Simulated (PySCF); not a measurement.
2-fluoro-3-methylbuta-1,3-diene (C5H7F), SMILES C=C(C)C(=C)F. Heavy atoms are numbered as in [CH2:1]=[C:2]([CH3:3])[C:4](=[CH2:5])[F:6]. Hydrogens are named by the atom that carries them.

Geometry optimised at PBE0-D3(BJ)/def2-SVP. Other conformers were not sampled.

These are PBE/def2-TZVP (PySCF) values and carry that method's errors.

Atomic charges (e), one atom of each kind:

| atom | Mulliken | IAO | Löwdin | meta-Löwdin |
|---|---|---|---|---|
| C1 (CH2) | -0.27 | -0.32 | -0.16 | -0.27 |
| C2 | 0.01 | 0.00 | -0.22 | 0.01 |
| C3 (CH3) | -0.39 | -0.43 | -0.26 | -0.35 |
| C4 | 0.25 | 0.29 | -0.31 | 0.28 |
| C5 (CH2) | -0.34 | -0.39 | -0.20 | -0.33 |
| F6 | -0.17 | -0.26 | 0.22 | -0.25 |
| H on C1 | 0.13 | 0.16 | 0.13 | 0.13 |
| H on C3 | 0.13 | 0.16 | 0.14 | 0.13 |
| H on C5 | 0.13 | 0.16 | 0.13 | 0.14 |

Computed Mayer and Wiberg (Löwdin basis) orders of the bonds:
```json
[
 {"bond": "C1–C2", "Mayer": "1.82", "Wiberg": "1.96"},
 {"bond": "C2–C3", "Mayer": "0.95", "Wiberg": "1.23"},
 {"bond": "C2–C4", "Mayer": "1.07", "Wiberg": "1.18"},
 {"bond": "C4–C5", "Mayer": "1.80", "Wiberg": "2.01"},
 {"bond": "C4–F6", "Mayer": "1.09", "Wiberg": "1.71"}
]
```
